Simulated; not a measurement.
Results of a calculation; reference values are marked as such.
Lr LXX, configuration [Ar] 3d10 4s2 4p4 (the NIST ground configuration). Level of theory: non-relativistic Kohn-Sham, PBE, spin-polarised, spherical densities, point nucleus; open shells are filled with parallel spins first (spin-orbit coupling, left out, can overturn this in heavy ions); relativity is left out, which matters for an element this heavy (a radial shooting solver on a logarithmic mesh with Libxc functionals).

Normalised radial functions P(r) = r R(r), r in bohr:

```
   r/bohr * 3p down (the largest magnitude, 3, reaches the edge; | marks zero)
0.0007009                             *
0.0008839                             *
 0.001124                             *
 0.001429                             *
 0.001802                             *
  0.00229                             *
 0.002911                             |*
 0.003701                             |*
 0.004668                             | *
 0.005934                             |  *
 0.007543                             |   *
 0.009513                             |    *
  0.01209                             |      *
  0.01537                             |         *
  0.01954                             |            *
  0.02465                             |              *
  0.03133                             |               *
  0.03983                             |             *
  0.05023                             |        *
  0.06386                            *|
  0.08118                *            |
   0.1032      *                      |
   0.1301  *                          |
   0.1654      *                      |
   0.2103               *             |
   0.2652                       *     |
   0.3372                           * |
   0.4286                             *
   0.5449                             *
   0.6872                             *
   0.8736                             *
```

3p down: eigenvalue -9742.0 eV, 1 radial node at r = 0.0625 bohr, <r> = 0.139 bohr, 90 % of the charge inside 0.206 bohr.

Cost: the run behind this needed 0.13 s on one thread (processor not recorded).
